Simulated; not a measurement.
`[Cl][Zn][Br]` + HCl → `[Cl][Zn][Cl]` + HBr at 700 K and 1 bar (ligand exchange at a Zn–Br bond).

Program: an electronic-structure code. Geometries: PBE0-D4/def2-TZVP. ΔE: electronic, gas phase. CCSD(T)/CBS is the MP2 limit (def2-TZVPP, def2-QZVPP) plus CCSD(T) − MP2 in def2-TZVPP, frozen cores. This one scheme is used for every species. For Br outer-core shells are correlated without core-valence functions, which leaves a few kJ/mol of doubt a bond. Scalar relativity is left out up to krypton.

```tsv
species	CCSD(T)/CBS energy (Eh)	H − E (kJ/mol)	S (J/(mol·K))
`[Cl][Zn][Br]`	-4811.59312	44.3	345.5
HCl	-460.38127	38.4	211.8
`[Cl][Zn][Cl]`	-2698.04832	44.5	327.5
HBr	-2573.91920	36.5	223.7
```

H − E and S are ideal-gas, rigid-rotor, harmonic terms from PBE0-D4/def2-TZVP. 1 Eh = 2625.50 kJ/mol, R = 8.31446 J/(mol·K).

Task: By hand: ΔE, ΔH, ΔS and ΔG.

Result: ΔE = (-2698.04832) + (-2573.91920) − (-4811.59312) − (-460.38127) = 0.00687 Eh = 18.0 kJ/mol. Δ(H − E) = 44.5 + 36.5 − 44.3 − 38.4 = -1.7, so ΔH = 16.3 kJ/mol. ΔS = 327.5 + 223.7 − 345.5 − 211.8 = -6.1 J/(mol·K). ΔG = 16.3 − 700 × (-6.1)/1000 = 20.6 kJ/mol.

Task: By hand: the equilibrium constant, and the temperature at which ΔG would vanish if ΔH and ΔS stayed fixed.

Result: log₁₀ K = −ΔG/(RT ln 10) = -1.5. ΔH and −TΔS have one sign here, so there is no such temperature.

The number of gas molecules stays the same, so ΔS is small and ΔH decides. A doubt of 5 kJ/mol in ΔE shifts log₁₀ K by 0.4 here. These are equilibria of isolated gas molecules and say nothing of rates. Largest T1 diagnostic: 0.013 (customary marks: 0.02 for closed shells, 0.045 for open ones).

Wall times of runs on species here (2 to 3 atoms): CCSD(T)/def2-TZVPP single point (2 runs), 0.25 to 0.89 s each on 2 threads; PBE0-D4/def2-TZVPP single point (4 runs), 0.2 to 1.6 s each on 2 to 4 threads; CCSD(T)/def2-QZVPP single point (2 runs), 0.95 to 6.5 s each on 2 threads; PBE0-D4/def2-TZVP vibrational analysis (4 runs), 1.5 to 23 s each on 2 to 4 threads. They ran on AMD EPYC 7R13 or Arm Neoverse V2 (where recorded). Some hosts were shared with other jobs. The program was a development build.
